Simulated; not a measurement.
Cost and result for the atomization energy of C2H9AlGe (`[CH3][AlH][GeH2][CH3]`) (13 atoms, 12 bonds).

```json
{"atom": "C1", "x (Å)": "-1.0778", "y (Å)": "-1.6802", "z (Å)": "1.2971"}
{"atom": "Al2", "x (Å)": "-1.5439", "y (Å)": "0.0784", "z (Å)": "0.5825"}
{"atom": "Ge3", "x (Å)": "0.1188", "y (Å)": "1.3525", "z (Å)": "-0.7532"}
{"atom": "C4", "x (Å)": "1.8537", "y (Å)": "0.4464", "z (Å)": "-0.9670"}
{"atom": "H5", "x (Å)": "-1.8909", "y (Å)": "-2.1500", "z (Å)": "1.8549"}
{"atom": "H6", "x (Å)": "-0.7834", "y (Å)": "-2.3593", "z (Å)": "0.4893"}
{"atom": "H7", "x (Å)": "-0.2096", "y (Å)": "-1.6065", "z (Å)": "1.9617"}
{"atom": "H8", "x (Å)": "-2.9834", "y (Å)": "0.7078", "z (Å)": "0.8474"}
{"atom": "H9", "x (Å)": "0.3859", "y (Å)": "2.7418", "z (Å)": "-0.1226"}
{"atom": "H10", "x (Å)": "-0.4315", "y (Å)": "1.6580", "z (Å)": "-2.1685"}
{"atom": "H11", "x (Å)": "1.7202", "y (Å)": "-0.5145", "z (Å)": "-1.4659"}
{"atom": "H12", "x (Å)": "2.3103", "y (Å)": "0.2677", "z (Å)": "0.0074"}
{"atom": "H13", "x (Å)": "2.5317", "y (Å)": "1.0580", "z (Å)": "-1.5632"}
```

Total charge 0; spin multiplicity 1. Correlated methods include outer-core shells of Ge, which these sets cover unevenly. Scalar relativity is left out up to krypton. The structure was optimised at the PBE0-D4/def2-TZVP level. It is one conformer, not always the lowest. Program: an electronic-structure code. All runs use 4 threads of an Arm Neoverse V1 on a shared host. Times are those of one run each, without the atoms' runs, and a repeat can differ threefold. Electronic energies, without spin–orbit coupling; frozen cores. CCSD(T)/CBS adds CCSD(T) − MP2 in def2-TZVPP to the MP2 limit, and its time is that of the two runs behind it. T1 = 0.011. With those shells the extrapolation isn't a true limit. B3LYP takes the VWN-RPA correlation (the form of Gaussian; ORCA's B3LYP/G).

CCSD(T)/CBS is a level of theory with its own doubt, some kJ/mol a heavy atom from the limit and from the frozen cores, so smaller differences don't rank the functionals.

| level | functions | wall time |
| --- | --- | --- |
| PBE-D4/def2-TZVPP (with forces) | 278 | 3.2 s |
| PBE0-D4/def2-TZVPP | 278 | 3.9 s |
| r2SCAN-D4/def2-TZVPP (with forces) | 278 | 6 s |
| B3LYP-D4/def2-TZVPP (with forces) | 278 | 6.5 s |
| B2PLYP/def2-TZVPP | 278 | 7 s |
| ωB97X-V/def2-TZVPP | 278 | 11 s |
| ωB97M-V/def2-TZVPP (with forces) | 278 | 15 s |
| MP2/def2-QZVPP | 543 | 33 s |
| CCSD(T)/def2-TZVPP | 278 | 4.2 min |
| CCSD(T)/CBS(def2) | – | 4.7 min |

(1) What atomization energy does each give, and how far from CCSD(T)/CBS? (Best estimate.)

## Answers

(1) Computed: 
```json
{"level": "PBE-D4/def2-TZVPP (with forces)", "atomization (kJ/mol)": "4225.3", "difference from CCSD(T)/CBS": "-7.8", "per bond": "-0.6"}
{"level": "PBE0-D4/def2-TZVPP", "atomization (kJ/mol)": "4205.1", "difference from CCSD(T)/CBS": "-28.0", "per bond": "-2.3"}
{"level": "r2SCAN-D4/def2-TZVPP (with forces)", "atomization (kJ/mol)": "4233.4", "difference from CCSD(T)/CBS": "0.3", "per bond": "0.0"}
{"level": "B3LYP-D4/def2-TZVPP (with forces)", "atomization (kJ/mol)": "4212.8", "difference from CCSD(T)/CBS": "-20.3", "per bond": "-1.7"}
{"level": "B2PLYP/def2-TZVPP", "atomization (kJ/mol)": "4170.4", "difference from CCSD(T)/CBS": "-62.7", "per bond": "-5.2"}
{"level": "ωB97X-V/def2-TZVPP", "atomization (kJ/mol)": "4237.6", "difference from CCSD(T)/CBS": "4.5", "per bond": "0.4"}
{"level": "ωB97M-V/def2-TZVPP (with forces)", "atomization (kJ/mol)": "4216.3", "difference from CCSD(T)/CBS": "-16.8", "per bond": "-1.4"}
{"level": "MP2/def2-QZVPP", "atomization (kJ/mol)": "4187.0", "difference from CCSD(T)/CBS": "-46.1", "per bond": "-3.8"}
{"level": "CCSD(T)/def2-TZVPP", "atomization (kJ/mol)": "4151.7", "difference from CCSD(T)/CBS": "-81.4", "per bond": "-6.8"}
{"level": "CCSD(T)/CBS(def2)", "atomization (kJ/mol)": "4233.1", "difference from CCSD(T)/CBS": "0.0", "per bond": "0.0"}
```

In def2-TZVPP, CCSD(T) changes the Hartree–Fock value by +945.2 kJ/mol (the triples alone add +41.3 kJ/mol) and MP2 changes it by +933.3 kJ/mol; breaking electron pairs costs correlation energy, which Hartree–Fock lacks. From PBE to PBE0 (25 % exact exchange), in def2-TZVPP and without D4, the atomization energy moves by −17.0 kJ/mol: exact exchange takes away binding that semilocal exchange gives to molecules. The D4 term adds +36.4 kJ/mol with B3LYP and +19.5 kJ/mol with PBE0; it sums over pairs of atoms, weighted by their polarisabilities, and B3LYP, whose exchange is more repulsive, gets the larger term.

For some Ge, Se and Sn compounds the MP2-based and the directly extrapolated limit differ by 10 to 25 kJ/mol.
